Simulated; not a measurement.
Correlation energies from several functionals, in hartree. Species: Rf3+ [Rn] 5f14 7s1; Mg2+ [Ne]; Pb2+ [Hg]; Ra+ [Rn] 7s1. All-electron calculation, non-relativistic Kohn-Sham, exchange-only LDA, spin-polarised, spherical densities, point nucleus. Program: a radial shooting solver on a logarithmic mesh with Libxc functionals. Every spin shell is full or empty, so the densities are truly spherical. Functionals are evaluated on that one density, not self-consistently.

[
 {"functional": "PW92", "Rf3+": "-11.071", "Mg2+": "-0.81651", "Pb2+": "-8.4586", "Ra+": "-9.1453"},
 {"functional": "VWN5", "Rf3+": "-11.114", "Mg2+": "-0.82069", "Pb2+": "-8.4929", "Ra+": "-9.1815"},
 {"functional": "Wigner", "Rf3+": "-5.4866", "Mg2+": "-0.52787", "Pb2+": "-4.3459", "Ra+": "-4.6783"},
 {"functional": "Chachiyo", "Rf3+": "-10.962", "Mg2+": "-0.80116", "Pb2+": "-8.3678", "Ra+": "-9.0489"},
 {"functional": "PBE", "Rf3+": "-6.6631", "Mg2+": "-0.37285", "Pb2+": "-4.9769", "Ra+": "-5.4019"},
 {"functional": "PBEsol", "Rf3+": "-7.4131", "Mg2+": "-0.43927", "Pb2+": "-5.5688", "Ra+": "-6.0424"},
 {"functional": "LYP", "Rf3+": "-5.6722", "Mg2+": "-0.41129", "Pb2+": "-4.3959", "Ra+": "-4.7314"},
 {"functional": "P86", "Rf3+": "-7.4530", "Mg2+": "-0.41675", "Pb2+": "-5.5905", "Ra+": "-6.0752"},
 {"functional": "PW91", "Rf3+": "-7.1288", "Mg2+": "-0.41074", "Pb2+": "-5.3403", "Ra+": "-5.7939"},
 {"functional": "OP (B88)", "Rf3+": "-5.5963", "Mg2+": "-0.41169", "Pb2+": "-4.3129", "Ra+": "-4.6414"},
 {"functional": "TPSS", "Rf3+": "-6.6579", "Mg2+": "-0.37620", "Pb2+": "-4.9752", "Ra+": "-5.3976"},
 {"functional": "r2SCAN", "Rf3+": "-6.7337", "Mg2+": "-0.36742", "Pb2+": "-5.0261", "Ra+": "-5.4596"},
 {"functional": "B95", "Rf3+": "-8.3666", "Mg2+": "-0.43373", "Pb2+": "-6.1929", "Ra+": "-6.7343"},
 {"functional": "Tao-Mo", "Rf3+": "-6.5465", "Mg2+": "-0.33668", "Pb2+": "-4.8683", "Ra+": "-5.2839"}
]

Run times: 4 timed runs behind this took 0.07 to 0.25 s of wall time each, on one thread (processor not recorded).
